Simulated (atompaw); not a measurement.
# PBEsol PAW (atompaw) dataset for Kr (Z = 36), scalar-relativistic all-electron reference.

atompaw 4.2.0.5 input, output lines left out:

```
Kr 36
GGA-PBESOL scalarrelativistic loggrid 1500 logderivrange -17 5 551
4 4 3 0 0 0
4 1 5
0 0 0
c
c
c
v
c
v
v
v
2
1.20 0.95 1.10 0.85
y
-2.15
n
n
y
-5.4
n
custom polynom2 7 10 vanderbiltortho sinc
3 -0.5 troulliermartins
1.20
1.20
0.65
1.20
1.20
1.20
```

All-electron outer shells of the reference configuration (PBEsol, scalar-relativistic, ld1.x):

```csv
shell,level (eV),outermost node (bohr),outermost maximum (bohr)
3s,-275.42,0.22,0.47
3p,-206.86,0.20,0.46
3d,-93.29,–,0.41
4s,-33.98,0.64,1.32
4p,-19.55,0.67,1.52
```

(1) Does this generation succeed?

Answers

(1) No. atompaw 4.2.0.5 stopped with "atompaw: The overlap operator has at least one negative eigenvalue!": the overlap operator built from these waves and projectors is not positive definite.

The atompaw run behind this lasted 3.7 s of wall time on one thread (processor not recorded).
